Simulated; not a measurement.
Lr II, configuration [Rn] 5f14 7s2. Calculated with a radial shooting solver on a logarithmic mesh with Libxc functionals: scalar-relativistic Kohn-Sham, exchange-only B88, spin-polarised, spherical densities, point nucleus.

Normalised radial functions P(r) = r R(r), r in bohr:

r,6s,6d
0.000919,0.0979,0.0000
0.001266,0.1149,0.0000
0.001729,0.1317,0.0000
0.002381,0.1470,0.0001
0.003253,0.1567,0.0002
0.004479,0.1558,0.0006
0.00612,0.1374,0.0012
0.008427,0.0925,0.0028
0.01151,0.0184,0.0059
0.01586,-0.0835,0.0125
0.02166,-0.1826,0.0249
0.02983,-0.2294,0.0467
0.04075,-0.1564,0.0780
0.05612,0.0572,0.1129
0.07667,0.2806,0.1261
0.1056,0.2670,0.0805
0.1442,-0.0941,-0.0355
0.1986,-0.4342,-0.1574
0.2714,-0.1683,-0.1415
0.3737,0.4926,0.0605
0.5146,0.4874,0.2538
0.7031,-0.3794,0.1836
0.9682,-1.0819,-0.1395
1.323,-0.9633,-0.4660
1.822,-0.4601,-0.6325
2.489,-0.1265,-0.6091
3.427,-0.0171,-0.4585
4.682,-0.0010,-0.2667
6.448,0.0000,-0.1075
8.809,0.0000,-0.0279

6s: eigenvalue -77.859 eV, 5 radial nodes at r = 0.0123, 0.0522, 0.135, 0.294, 0.624 bohr, <r> = 1.17 bohr, 90 % of the charge inside 1.66 bohr. 6d (empty): eigenvalue -7.190 eV, 3 radial nodes at r = 0.133, 0.345, 0.857 bohr, <r> = 2.73 bohr, 90 % of the charge inside 4.32 bohr.

Time and hardware: the calculation behind this needed 0.4 s (wall time) on one thread of Arm Neoverse V2. The host was shared with other jobs.
